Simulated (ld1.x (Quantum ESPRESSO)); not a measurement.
**Pu (Z = 94): ultrasoft pseudisation with PW91, fully relativistic reference atom.**

| Quantity | Value |
| --- | --- |
| Element | plutonium (Pu) |
| Generator | ld1.x (Quantum ESPRESSO) 7.5 |
| Type | ultrasoft |
| Functional | PW91 |
| Relativity | fully relativistic |
| Frozen core | [Xe] 4f14 |
| Valence charge | 26 |
| Reference configuration | 5d10 5f6 6s2 6p6 6d0 7s1 7p1 |
| Partial waves | 6s (bound): rcut 1.80, rcutus 1.95 bohr; 7s (bound): rcut 1.80, rcutus 1.95 bohr; 6p (bound): rcut 2.30, rcutus 2.40 bohr; 7p (bound): rcut 2.30, rcutus 2.40 bohr; 5d (bound): rcut 1.15, rcutus 1.60 bohr; 6d (bound, empty): rcut 1.15, rcutus 1.60 bohr; 5f (bound): rcut 1.00, rcutus 1.35 bohr; 5f channel at 0.6 Ry: rcut 1.00, rcutus 1.35 bohr |
| Local potential | all-electron potential smoothed inside 1.75 bohr (lloc = -1) |
| Core correction | Bessel-smoothed model core, default radius (core density twice the valence density) |
| Augmentation charge | PSQ, inside the norm-conserving radii |

Open shells are filled in proportion to 2j + 1 (rel_dist='average').

Question: Does this generation succeed?

Answer: No. ld1.x (Quantum ESPRESSO) 7.5 stopped with "chargeps: negative rho": the spherical valence density built from the smooth waves and the augmentation charge turned negative at some radius.

Cost: a run of the calculation behind this lasted 0.95 s of wall time on one thread (processor not recorded).
